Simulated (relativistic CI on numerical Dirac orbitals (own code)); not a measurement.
## Magnetism of Fm2+, 5f12, in a crystal field

Calculated by Dirac-Coulomb-Breit CI, KLI orbitals optimised for each configuration, model QED, one configuration in a parametric crystal field, unscaled Slater integrals (own radial code). With so little scaling, terms lie 10 to 35 % too far apart, which can change the order of excited levels.

Field parameters in Wybourne normalisation; cubic f-shell fields have B⁴₄ = √(5/14) B⁴₀ and B⁶₄ = −√(7/2) B⁶₀. The field is a parameter set, without covalency.

S is read from ⟨S²⟩ = S(S + 1).

Powder χT (cm³ K mol⁻¹) by Van Vleck's formula, with temperature-independent terms:

```
                                                                                                        Field     2 K    5 K   10 K   20 K  50 K  100 K  200 K  300 K
C2v, B20 = -920, B22 = 70, B40 = 920, B42 = -20, B44 = -1180, B60 = 40, B62 = -210, B64 = 580, B66 = 420 cm⁻¹   0.438   1.09   2.21   4.17  5.91   6.43   6.76   6.89
                                                                               Oh, B40 = 4440, B60 = 900 cm⁻¹  0.0625  0.156  0.313  0.625  1.56   3.06   5.01   5.83
                                                                             Oh, B40 = -2060, B60 = -290 cm⁻¹   0.413   1.03   2.06   3.78  5.57   6.14   6.59   6.81
                                                                               Oh, B40 = 1810, B60 = 800 cm⁻¹   0.157  0.391  0.783   1.57   3.8   5.69   6.45   6.68
                                                                              Oh, B40 = -1880, B60 = 740 cm⁻¹   0.118  0.294  0.588   1.18  2.89   4.81   6.09   6.52
                                                                            Oh, B40 = -2900, B60 = -1290 cm⁻¹    2.12   2.56   3.28   4.32  5.31   5.66   5.98   6.24
```

For Oh, B40 = -2900, B60 = -1290 cm⁻¹: what effective moment follows at 300 K?

μ_eff = √(8χT) = 7.06 μB. The LS value g√(J(J + 1)) of the free ion's 3H_6 level is 7.56 μB.
